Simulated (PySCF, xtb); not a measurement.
Ga(Me)3(PH3) (C3H12GaP), SMILES P.[CH3][Ga]([CH3])[CH3] (of its parts, which are bonded in the computed structure), neutral, multiplicity 1.

Harmonic wavenumbers (cm⁻¹) from GFN2-xTB (xtb 6.7.1) at its own minimum, in rising order: 23, 52, 66, 73, 79, 98, 116, 124, 126, 129, 148, 155, 447, 509, 516, 543, 564, 572, 627, 648, 651, 1073, 1102, 1120, 1292, 1293, 1300, 1457, 1459, 1465, 1466, 1471, 1475, 2318, 2381, 2386, 2918, 2920, 2923, 2925, 2928, 2931, 2935, 2940, 2941.

**Question.** What does B3LYP-D3(BJ)/def2-SVP run with PySCF 2.14.0 give at its own minimum? (An estimate is asked for; the answer gives what the named calculation found.)

**Answer.** 64, 64, 64, 105, 108, 108, 137, 144, 144, 149, 281, 282, 505, 552, 552, 639, 652, 652, 733, 760, 760, 1001, 1122, 1122, 1213, 1213, 1218, 1432, 1434, 1434, 1441, 1441, 1446, 2422, 2444, 2444, 3014, 3014, 3016, 3097, 3097, 3098, 3111, 3112, 3112. Paired by order, the mean absolute difference is 72 cm⁻¹ and the zero-point energies are 79.6 and 82.8 kcal/mol.
